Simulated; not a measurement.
Correlation energies from several functionals, in hartree. Species: Rh4+ [Kr] 4d5; H 1s1; Sr+ [Kr] 5s1; Sr [Kr] 5s2. Calculated with a radial shooting solver on a logarithmic mesh with Libxc functionals: non-relativistic Kohn-Sham, PBE, spin-polarised, spherical densities, point nucleus. Every spin shell is full or empty, so the densities are truly spherical. Functionals are evaluated on that one density, not self-consistently.

functional     Rh4+           H      Sr+       Sr
PW92        -3.9656   -0.021956  -3.4029  -3.4411
VWN5        -3.9840   -0.021915  -3.4182  -3.4562
Wigner      -2.1125           0  -1.9392  -1.9973
Chachiyo    -3.9082   -0.021983  -3.3552  -3.3924
PBE         -2.1588  -0.0057073  -1.8254  -1.8487
PBEsol      -2.4511  -0.0076592  -2.0856  -2.1136
LYP         -2.0686           0  -1.8086  -1.8350
P86         -2.4459  -0.0023858  -2.0802  -2.1122
PW91        -2.3433  -0.0063223  -1.9817  -2.0057
AM05        -3.6891   -0.019181  -3.1478  -3.1806
OP (B88)    -2.0069           0  -1.7459  -1.7662
revTPSS     -2.1854           0  -1.8535  -1.8827
r2SCAN      -2.1573           0  -1.8421  -1.8716
B95         -2.6372           0  -2.2082  -2.2314
Tao-Mo      -2.0786           0  -1.7465  -1.7687

Time and hardware: 4 timed runs behind this took 0.05 to 0.17 s of wall time each, on one thread (processor not recorded).
